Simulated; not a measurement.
Values are calculated unless marked as measured or tabulated.
Task: All-electron atom: Md2+ in [Rn] 5f(5/2: 6, 7/2: 7). Level of theory: Dirac Kohn-Sham, BLYP, spin-unpolarised, spherical densities, finite nucleus; Fermi nuclear charge, rms radius 5.89 fm (estimated from 0.836 A^(1/3) + 0.57 fm) (a radial shooting solver on a logarithmic mesh with Libxc functionals). Some entries of the table are withheld. Estimate them.

| orbital | occ. | eigenvalue (eV) | <r^2> (bohr^2) |
|---|---|---|---|
| 1s1/2 | 2 | -145789.5 | (1) |
| 2s1/2 | 2 | -28256.98 | 0.002882 |
| 2p1/2 | 2 | -27385.04 | 0.001934 |
| 2p3/2 | 4 | -21225.35 | 0.003088 |
| 3s1/2 | 2 | -7346.455 | 0.01874 |
| 3p1/2 | 2 | -6936.539 | (2) |
| 3p3/2 | 4 | -5483.033 | (3) |
| 3d3/2 | 4 | -4837.319 | 0.01678 |
| 3d5/2 | 6 | -4560.234 | 0.01835 |
| 4s1/2 | 2 | -1976.985 | (4) |
| 4p1/2 | 2 | -1784.685 | 0.08393 |
| 4p3/2 | 4 | -1388.355 | 0.1094 |
| 4d3/2 | 4 | -1084.805 | (5) |
| 4d5/2 | 6 | -1014.858 | (6) |
| 4f5/2 | 6 | -614.7672 | 0.1025 |
| 4f7/2 | 8 | -595.2210 | 0.1060 |
| 5s1/2 | 2 | -465.7208 | 0.3468 |
| 5p1/2 | 2 | -385.5278 | (7) |
| 5p3/2 | 4 | -281.9112 | (8) |
| 5d3/2 | 4 | -164.5631 | 0.5796 |
| 5d5/2 | 6 | -149.3078 | 0.6262 |
| 6s1/2 | 2 | -76.1020 | 1.700 |
| 6p1/2 | 2 | -52.2325 | 2.126 |
| 6p3/2 | 4 | -36.6230 | 3.112 |
| 5f5/2 | 6 | (9) | 1.394 |
| 5f7/2 | 7 | (10) | 1.522 |

Result: 
(1) 1s1/2 <r^2> (bohr^2): 0.0001990
(2) 3p1/2 <r^2> (bohr^2): 0.01663
(3) 3p3/2 <r^2> (bohr^2): 0.02264
(4) 4s1/2 <r^2> (bohr^2): 0.08530
(5) 4d3/2 <r^2> (bohr^2): 0.1062
(6) 4d5/2 <r^2> (bohr^2): 0.1139
(7) 5p1/2 <r^2> (bohr^2): 0.3683
(8) 5p3/2 <r^2> (bohr^2): 0.4813
(9) 5f5/2 eigenvalue (eV): -21.1112
(10) 5f7/2 eigenvalue (eV): -18.9629

Cost: the run behind this took 0.22 s (wall time) on one thread (processor not recorded).
